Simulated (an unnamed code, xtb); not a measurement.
Molecule: sum formula Ga2H4Cl2 (charge 0, singlet). SMILES: [Cl][GaH2].[Cl][GaH2]

Atoms: Ga1, Ga2, Cl3, H4, H5, Cl6, H7, H8. Bonds: Ga1-Cl3, Ga1-H4, Ga1-H5, Ga1-Cl6, Ga2-Cl3, Ga2-Cl6, Ga2-H7, Ga2-H8.

Optimised bond lengths (Å) and angles (degrees) at several levels: GFN1-xTB with xtb; GFN2-xTB with xtb; B3LYP-D3(BJ)/def2-TZVP with the unnamed code.

```
coordinate   GFN1-xTB  GFN2-xTB  B3LYP-D3(BJ)/def2-TZVP
-----------  --------  --------  ----------------------
Ga1-Cl3         2.352     2.284              (withheld)
Ga1-H4          1.530     1.549              (withheld)
Cl3-Ga1-H4      108.2     109.7              (withheld)
Cl3-Ga1-Cl6      88.7      89.0              (withheld)
```

**Question.** Complete the blanks.

**Answer.** 
- Ga1-Cl3, B3LYP-D3(BJ)/def2-TZVP: 2.389
- Ga1-H4, B3LYP-D3(BJ)/def2-TZVP: 1.552
- Cl3-Ga1-H4, B3LYP-D3(BJ)/def2-TZVP: 106.1
- Cl3-Ga1-Cl6, B3LYP-D3(BJ)/def2-TZVP: 89.9
